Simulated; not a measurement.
Bh4+, 103 electrons, occupied as [Rn] 5f14 6d3 (the NIST ground configuration).

Method: non-relativistic Kohn-Sham, XLYP, spin-polarised, spherical densities, point nucleus; open shells are filled with parallel spins first (spin-orbit coupling, left out, can overturn this in heavy ions); relativity is left out, which matters for an element this heavy; computed with a radial shooting solver on a logarithmic mesh with Libxc functionals.

Energy parts (eV):
| part | energy |
|---|---|
| total | -999705.45 |
| kinetic | 999565.13 |
| electron-nucleus | -2367030.89 |
| Hartree | 382975.86 |
| exchange-correlation | -15215.55 |

Orbitals (lengths in bohr, moments of r in powers of bohr; <r^-3> diverges for s and p1/2; r(max) is where P^2 peaks; r(90%) holds 90 % of the orbital's charge):
[
 {"orbital": "1s down", "occ.": "1", "eigenvalue (eV)": "-137524.9", "<r^-3>": "-", "r(max)": "0.009379", "r(90%)": "0.0251", "<r^4>": "1.781e-07"},
 {"orbital": "1s up", "occ.": "1", "eigenvalue (eV)": "-137524.9", "<r^-3>": "-", "r(max)": "0.009379", "r(90%)": "0.0251", "<r^4>": "1.781e-07"},
 {"orbital": "2s up", "occ.": "1", "eigenvalue (eV)": "-24628.85", "<r^-3>": "-", "r(max)": "0.05054", "r(90%)": "0.0899", "<r^4>": "0.00002720"},
 {"orbital": "2s down", "occ.": "1", "eigenvalue (eV)": "-24628.72", "<r^-3>": "-", "r(max)": "0.05054", "r(90%)": "0.0899", "<r^4>": "0.00002720"},
 {"orbital": "2p up", "occ.": "3", "eigenvalue (eV)": "-23950.74", "<r^-3>": "45100", "r(max)": "0.03904", "r(90%)": "0.0796", "<r^4>": "0.00001671"},
 {"orbital": "2p down", "occ.": "3", "eigenvalue (eV)": "-23950.65", "<r^-3>": "45100", "r(max)": "0.03903", "r(90%)": "0.0796", "<r^4>": "0.00001671"},
 {"orbital": "3s up", "occ.": "1", "eigenvalue (eV)": "-6554.275", "<r^-3>": "-", "r(max)": "0.1353", "r(90%)": "0.210", "<r^4>": "0.0008345"},
 {"orbital": "3s down", "occ.": "1", "eigenvalue (eV)": "-6554.233", "<r^-3>": "-", "r(max)": "0.1353", "r(90%)": "0.210", "<r^4>": "0.0008345"},
 {"orbital": "3p up", "occ.": "3", "eigenvalue (eV)": "-6211.023", "<r^-3>": "10540", "r(max)": "0.1264", "r(90%)": "0.203", "<r^4>": "0.0007127"},
 {"orbital": "3p down", "occ.": "3", "eigenvalue (eV)": "-6210.983", "<r^-3>": "10540", "r(max)": "0.1264", "r(90%)": "0.203", "<r^4>": "0.0007127"},
 {"orbital": "3d up", "occ.": "5", "eigenvalue (eV)": "-5569.160", "<r^-3>": "1951", "r(max)": "0.09786", "r(90%)": "0.181", "<r^4>": "0.0004405"},
 {"orbital": "3d down", "occ.": "5", "eigenvalue (eV)": "-5569.089", "<r^-3>": "1951", "r(max)": "0.09786", "r(90%)": "0.181", "<r^4>": "0.0004405"},
 {"orbital": "4s up", "occ.": "1", "eigenvalue (eV)": "-1821.470", "<r^-3>": "-", "r(max)": "0.2894", "r(90%)": "0.426", "<r^4>": "0.01446"},
 {"orbital": "4s down", "occ.": "1", "eigenvalue (eV)": "-1821.403", "<r^-3>": "-", "r(max)": "0.2894", "r(90%)": "0.426", "<r^4>": "0.01445"},
 {"orbital": "4p up", "occ.": "3", "eigenvalue (eV)": "-1654.472", "<r^-3>": "2930", "r(max)": "0.2850", "r(90%)": "0.427", "<r^4>": "0.01440"},
 {"orbital": "4p down", "occ.": "3", "eigenvalue (eV)": "-1654.398", "<r^-3>": "2930", "r(max)": "0.2850", "r(90%)": "0.427", "<r^4>": "0.01440"},
 {"orbital": "4d up", "occ.": "5", "eigenvalue (eV)": "-1340.782", "<r^-3>": "508.2", "r(max)": "0.2709", "r(90%)": "0.424", "<r^4>": "0.01384"},
 {"orbital": "4d down", "occ.": "5", "eigenvalue (eV)": "-1340.690", "<r^-3>": "508.1", "r(max)": "0.2709", "r(90%)": "0.424", "<r^4>": "0.01383"},
 {"orbital": "4f up", "occ.": "7", "eigenvalue (eV)": "-899.6100", "<r^-3>": "141.7", "r(max)": "0.2234", "r(90%)": "0.408", "<r^4>": "0.01158"},
 {"orbital": "4f down", "occ.": "7", "eigenvalue (eV)": "-899.5236", "<r^-3>": "141.7", "r(max)": "0.2234", "r(90%)": "0.408", "<r^4>": "0.01158"},
 {"orbital": "5s up", "occ.": "1", "eigenvalue (eV)": "-451.3003", "<r^-3>": "-", "r(max)": "0.5722", "r(90%)": "0.836", "<r^4>": "0.2170"},
 {"orbital": "5s down", "occ.": "1", "eigenvalue (eV)": "-451.1312", "<r^-3>": "-", "r(max)": "0.5723", "r(90%)": "0.836", "<r^4>": "0.2169"},
 {"orbital": "5p up", "occ.": "3", "eigenvalue (eV)": "-380.1894", "<r^-3>": "792.4", "r(max)": "0.5826", "r(90%)": "0.866", "<r^4>": "0.2483"},
 {"orbital": "5p down", "occ.": "3", "eigenvalue (eV)": "-380.0225", "<r^-3>": "792.2", "r(max)": "0.5827", "r(90%)": "0.866", "<r^4>": "0.2481"},
 {"orbital": "5d up", "occ.": "5", "eigenvalue (eV)": "-251.9803", "<r^-3>": "120.7", "r(max)": "0.6060", "r(90%)": "0.943", "<r^4>": "0.3453"},
 {"orbital": "5d down", "occ.": "5", "eigenvalue (eV)": "-251.7985", "<r^-3>": "120.7", "r(max)": "0.6061", "r(90%)": "0.942", "<r^4>": "0.3441"},
 {"orbital": "6s up", "occ.": "1", "eigenvalue (eV)": "-100.0658", "<r^-3>": "-", "r(max)": "1.189", "r(90%)": "1.82", "<r^4>": "4.798"},
 {"orbital": "6s down", "occ.": "1", "eigenvalue (eV)": "-98.5140", "<r^-3>": "-", "r(max)": "1.184", "r(90%)": "1.81", "<r^4>": "4.728"},
 {"orbital": "5f up", "occ.": "7", "eigenvalue (eV)": "-92.4539", "<r^-3>": "23.21", "r(max)": "0.6639", "r(90%)": "1.20", "<r^4>": "0.9042"},
 {"orbital": "5f down", "occ.": "7", "eigenvalue (eV)": "-92.0929", "<r^-3>": "23.34", "r(max)": "0.6637", "r(90%)": "1.19", "<r^4>": "0.8821"},
 {"orbital": "6p up", "occ.": "3", "eigenvalue (eV)": "-78.2070", "<r^-3>": "137.5", "r(max)": "1.275", "r(90%)": "2.00", "<r^4>": "7.003"},
 {"orbital": "6p down", "occ.": "3", "eigenvalue (eV)": "-76.4538", "<r^-3>": "140.1", "r(max)": "1.268", "r(90%)": "2.00", "<r^4>": "6.968"},
 {"orbital": "6d up", "occ.": "3", "eigenvalue (eV)": "-44.6833", "<r^-3>": "13.85", "r(max)": "1.546", "r(90%)": "2.60", "<r^4>": "19.48"},
 {"orbital": "6d down", "occ.": "0", "eigenvalue (eV)": "-42.8159", "<r^-3>": "13.74", "r(max)": "1.542", "r(90%)": "2.65", "<r^4>": "20.72"}
]

The highest occupied level is 6d up at -44.683 eV. The electron density at the nucleus is 8.888e+05 e/bohr^3. Virial ratio -V/T = 2.00014. Summed over all electrons, <r^2> = 49.15 bohr^2, which gives a Langevin (diamagnetic) susceptibility term of -38.9 x 10^-6 cm^3/mol. For comparison, the ionisation energy in NIST's Atomic Spectra Database is 49.0 eV (semi-empirical). In exact Kohn-Sham theory the highest level is minus the ionisation energy, but local and semilocal functionals leave it too shallow, through self-interaction and a potential that decays too fast; potentials with the right tail come closer. The density falls to 0.001 e/bohr^3 at r = 3.38 bohr.

The calculation behind this took 0.32 s of wall time on one thread (processor not recorded).
